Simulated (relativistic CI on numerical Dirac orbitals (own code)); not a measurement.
Sensitivity of the levels of Hs XVII to α and to the nuclear radius

Method of calculation: Dirac-Coulomb-Breit CI, KLI orbitals optimised for each configuration, derivatives by finite differences, unscaled Slater integrals, QED left out (own radial code, finite nucleus).

Configurations in the expansion (outside the closed core [Rn]): 5f6, 5f5 7s, 5f4 7s2. Levels of other configurations are missing.

With x = (α/α₀)² − 1 an excitation energy changes as ω = ω₀ + qx; K = 2q/ω₀ is the relative enhancement. Terms are leading LS components, so labels can repeat. The field-shift factor is F = δν/δ⟨r²⟩ for the transition from the lowest level.

Lowest level 5f6 5D_0.

```
   Level  ω₀ (cm⁻¹)  q (cm⁻¹)     K  F (GHz/fm²)
5f6 5D_1    28009.2     38070  2.72         18.6
5f6 7F_2    45953.3     53790  2.34         27.3
5f6 7F_3    56503.6     56920  2.01         30.1
5f6 3H_6    57358.4     36550  1.27         22.8
5f6 7F_4    63751.5     58200  1.83         31.8
5f6 7F_5    66965.6     54960  1.64         31.1
5f6 7F_0    67514.3     71980  2.13         37.5
5f6 3F_2    81509.3     55030  1.35         33.5
5f6 7F_6    82372.2     74260   1.8         40.8
5f6 7F_1    86229.4     79920  1.85         43.5
5f6 3G_3    86758.3     62080  1.43           37
5f6 7F_4    92692.8     66130  1.43         39.4
5f6 7F_5    94294.0     70890   1.5         41.4
```

At this charge energies of transitions that change n are usually good to better than 1 %, and those within a shell (Δn = 0) to a few per cent. Terms inside the open d or f shell come out 10 to 20 % too wide with unscaled integrals.
